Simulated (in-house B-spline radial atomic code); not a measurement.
Successive ionisation energies of darmstadtium; each step leads to the configuration of the next row (after the last: [Ar] 3d3/2(4) 3d5/2(4)). Dirac energy differences include first-order Breit, QED and recoil terms. NIST's values go from ground level to ground level; the uncertainty of those that are theory runs from under 0.1 % in few-electron ions to several per cent in heavy many-electron ones. Computed with a B-spline radial code for spherical atoms: Dirac-Hartree-Fock, jj configuration that fills j = l - 1/2 first, finite nuclei.

A number in brackets counts the electrons of a j subshell.

```csv
ion,configuration,ionisation energy (eV),tabulated value (eV),tabulated kind,computed minus tabulated (eV),highest orbital,largest mean radius (bohr)
Ds65+,[Kr] 4d3/2(4) 4d5/2(5),4682.3,4680,tabulated theory,2,4d5/2,0.25227
Ds66+,[Kr] 4d3/2(4) 4d5/2(4),4774.7,4770,tabulated theory,5,4d5/2,0.25144
Ds67+,[Kr] 4d3/2(4) 4d5/2(3),?,?,tabulated theory,?,?,?
Ds68+,[Kr] 4d3/2(4) 4d5/2(2),4961.6,4960,tabulated theory,2,4d5/2,0.24978
Ds69+,[Kr] 4d3/2(4) 4d5/2(1),5055.9,5060,tabulated theory,-4,4d5/2,0.24896
Ds70+,[Kr] 4d3/2(4),5300.9,5300,tabulated theory,1,4d3/2,0.24814
Ds71+,[Kr] 4d3/2(3),5399.2,5400,tabulated theory,-1,4d3/2,0.24724
Ds72+,[Kr] 4d3/2(2),5498.2,5500,tabulated theory,-2,4d3/2,0.24635
Ds73+,[Kr] 4d3/2(1),5597.8,5600,tabulated theory,-2,4d3/2,0.24546
Ds74+,[Ar] 3d10 4s2 4p6,5992.3,5990,tabulated theory,2,4p3/2,0.24457
Ds75+,[Ar] 3d10 4s2 4p1/2(2) 4p3/2(3),6087.5,6080,tabulated theory,8,4p3/2,0.24365
Ds76+,[Ar] 3d10 4s2 4p1/2(2) 4p3/2(2),6183.2,6190,tabulated theory,-7,4p3/2,0.24284
Ds77+,[Ar] 3d10 4s2 4p1/2(2) 4p3/2(1),6279.3,6280,tabulated theory,-1,4p3/2,0.24204
Ds78+,[Ar] 3d10 4s2 4p1/2(2),?,?,tabulated theory,?,?,?
Ds79+,[Ar] 3d10 4s2 4p1/2(1),7349.3,7350,tabulated theory,-1,4p1/2,0.21625
Ds80+,[Ar] 3d10 4s2,7641.6,7640,tabulated theory,2,4s1/2,0.21566
Ds81+,[Ar] 3d10 4s1,7754.0,7750,tabulated theory,4,4s1/2,0.21495
Ds82+,[Ar] 3d10,?,?,tabulated theory,?,?,?
Ds83+,[Ar] 3d3/2(4) 3d5/2(5),11937.6,11930,tabulated theory,8,3d5/2,0.12079
```

**Question.** Fill in the row of Ds67+.

**Answer.** ionisation energy (eV): 4867.9; tabulated value (eV): 4870; computed minus tabulated (eV): -2; highest orbital: 4d5/2; largest mean radius (bohr): 0.25061.

**Question.** Fill in the row of Ds78+.

**Answer.** ionisation energy (eV): 7234.4; tabulated value (eV): 7230; computed minus tabulated (eV): 4; highest orbital: 4p1/2; largest mean radius (bohr): 0.21683.

**Question.** Fill in the row of Ds82+.

**Answer.** ionisation energy (eV): 11724.5; tabulated value (eV): 11730; computed minus tabulated (eV): -5; highest orbital: 3d5/2; largest mean radius (bohr): 0.12124.

**Question.** Where is the largest jump?

**Answer.** From Ds81+ to Ds82+, by a factor of 1.51 (7754 to 11725 eV); the highest orbital goes from 4s1/2 to 3d5/2.

Cost: 20 timed runs behind this needed 0.24 to 1.6 s of wall time each (median 0.46 s), on one thread (processor not recorded).
